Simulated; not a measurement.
A made-up structure of C2HBF, doublet:

```csv
atom,x (Å),y (Å),z (Å)
B1,0.3543,0.0567,-0.3757
C2,-0.5005,-0.1066,0.6063
C3,-1.2860,-0.3187,1.6858
F4,-0.0135,0.5864,-1.6632
H5,1.4772,-0.1901,-0.3512
```

It is relaxed with PBE-D4/def2-SVP and then PBE0-D4/def2-TZVP. Atoms count as bonded within 1.22 times the sum of their covalent radii (H–H: 0.88 Å). The end point is not checked to be a true minimum.

Task: Does its bonding change? (Judge from chemistry; the calculation decides.)

Result: The calculation gives: No: no bond forms or breaks.

Where it ends: The first stage lowers the energy by 1.34 eV in 8 steps. It ends as C₂HBF ([C][C][BH][F]):
```xyz
5
angstrom
B 0.3972 0.0790 -0.4648
C -0.5755 -0.1205 0.6916
C -1.2989 -0.3021 1.6464
F -0.0449 0.5723 -1.6031
H 1.5536 -0.2010 -0.3681
```

Labels in which every atom is bracketed show which atoms are joined, not bond orders.

For scale, one of the runs: PBE0-D4/def2-TZVP relaxation, 130 basis functions, launched by `dft run in.yaml --threads 2 --pin off --events-out ev --progress --plain --max-ram 4352MiB`. Hardware: 2 CPU threads of an Intel Xeon Platinum 8259CL, shared host. Wall time about 41 s.
